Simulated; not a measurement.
Reactions of C3H10BN, SMILES `BN(C)CC`.

Gas-phase electronic energies from the program, PBE0-D4/def2-TZVP geometries. CCSD(T)/CBS adds triple-zeta CCSD(T) − MP2 to the extrapolated MP2 energy (def2 sets, frozen cores). This one scheme is used for every species. Functionals use def2-TZVPP. def2 core potentials past Kr. For Br, Sb, W outer-core shells are correlated without core-valence functions, which leaves a few kJ/mol of doubt a bond. Scalar relativity is left out up to krypton. One conformer a species, not always the lowest.

```csv
reaction,PBE-D4 (eV),B2PLYP (eV),CCSD/CBS(def2) (eV),CCSD(T)/CBS(def2) (eV)
`BN(C)CC` + `[O]=[W](=[O])([OH])[F]` → `C[O][W](=[O])(=[O])[F]` + `BNCC`,0.13,0.07,0.15,0.16
`BN(C)CC` + `N[SiH](F)F` → `BN[SiH](F)F` + `CCNC`,0.25,0.21,0.22,0.24
`BN(C)CC` + `OB(F)F` → `CCOB(F)F` + `BNC`,0.18,0.13,0.19,0.22
`BN(C)CC` + `C[SiH](F)P` → `BP[SiH](C)F` + `CCNC`,1.09,1.15,1.15,1.15
`BN(C)CC` + `C[SiH](C)C` → `B[SiH](C)C` + `CCN(C)C`,2.54,2.60,2.55,2.57
`BN(C)CC` + `COC(O)S` → `BSC(O)OC` + `CCNC`,0.38,0.46,0.50,0.48
`BN(C)CC` + `[CH3][SbH][OH]` → `CC[O][SbH][CH3]` + `BNC`,0.18,0.17,0.21,0.22
`BN(C)CC` + `[CH3][AlH][OH]` → `B[O][AlH][CH3]` + `CCNC`,0.20,0.09,0.11,0.16
`BN(C)CC` + `C=N` → `BN=C` + `CCNC`,0.20,0.30,0.40,0.41
`BN(C)CC` + `[OH][Al]([OH])[Br]` → `C[O][Al]([OH])[Br]` + `BN(C)C`,0.59,0.56,0.63,0.65
```

Largest T1 diagnostic: 0.023, for `[O]=[W](=[O])([OH])[F]`.

Wall-clock times of runs on species here: PBE0-D4/def2-TZVP vibrational analysis (22 runs), 11 s to 17 min each. They ran on 2 to 4 threads of various AMD EPYC, Arm Neoverse and Intel Xeon processors (where recorded), plus one NVIDIA H100 GPU for one of the runs. Some shared hosts and GPUs; development build.
